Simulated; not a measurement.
Reactions of `OC(F)(F)[SiH3]`.

Isolated molecules relaxed with PBE0-D4/def2-TZVP; ΔE leaves out vibrations. CBS: MP2 limit from def2 TZ/QZ plus the TZ coupled-cluster correction, frozen cores. This one scheme is used for every species, atoms too. DFT in def2-TZVPP. No spin–orbit coupling; open shells (•) take unrestricted orbitals. Spin–orbit coupling would lower the free atoms: a little for C, F, O, Si. Bonds to Ga, Ge are less sure, by a few kJ/mol each and by 10 to 20 or more in all where they break to atoms, as the def2 sets lack core-valence functions. Scalar relativity is left out up to krypton. Each species was taken in one conformer, which may not be the lowest. Close contacts that the SMILES don't draw, and that count in the energies: Ga···Cl 2.78 Å in `Cl[SiH2][CH2][GaH2]`.

```csv
reaction,CCSD(T)/CBS(def2) (eV)
`OC(F)(F)[SiH3]` + NH₃ → `NC(O)(F)F` + SiH₄,-0.04
`OC(F)(F)[SiH3]` + `[CH3][GeH]([F])[Cl]` → `[CH3][Ge]([F])([SiH3])[Cl]` + `OC(F)F`,-0.53
`OC(F)(F)[SiH3]` + `Cl[SiH2][CH2][GaH2]` → `[SiH3][SiH2][CH2][GaH2]` + `OC(F)(F)Cl`,1.61
`OC(F)(F)[SiH3]` → `F[C]F` + silanol,1.44
`OC(F)(F)[SiH3]` + H₂ → `OC(F)[SiH3]` + H–F,?
`OC(F)(F)[SiH3]` + `OBS` → `[SiH3]OBS` + `OC(F)F`,?
`OC(F)(F)[SiH3]` + H–F → `FC(F)(F)[SiH3]` + H₂O,0.10
`OC(F)(F)[SiH3]` → C• + 2 F• + 4 H• + O• + Si•,32.76
```

(1) Fill in the missing values. (An estimate is asked.)

Largest T1 diagnostic: 0.017, for `F[C]F`.

Answers

(1) The program gave: `OC(F)(F)[SiH3]` + H₂ → `OC(F)[SiH3]` + H–F: -0.47 eV; `OC(F)(F)[SiH3]` + `OBS` → `[SiH3]OBS` + `OC(F)F`: -1.21 eV.

Wall-clock times of runs on species here (2 to 13 atoms): PBE0-D4/def2-TZVPP single point (19 runs), 0.05 to 4.9 s each on 2 to 4 threads, plus one NVIDIA H100 GPU for one of the runs; PBE0-D4/def2-TZVP vibrational analysis (16 runs), 0.15 s to 2.2 min each on 2 to 4 threads, plus one NVIDIA H100 GPU for one of the runs. They ran on various AMD EPYC and Arm Neoverse processors (where recorded). Some hosts and some GPUs were shared, and the program was a development build.
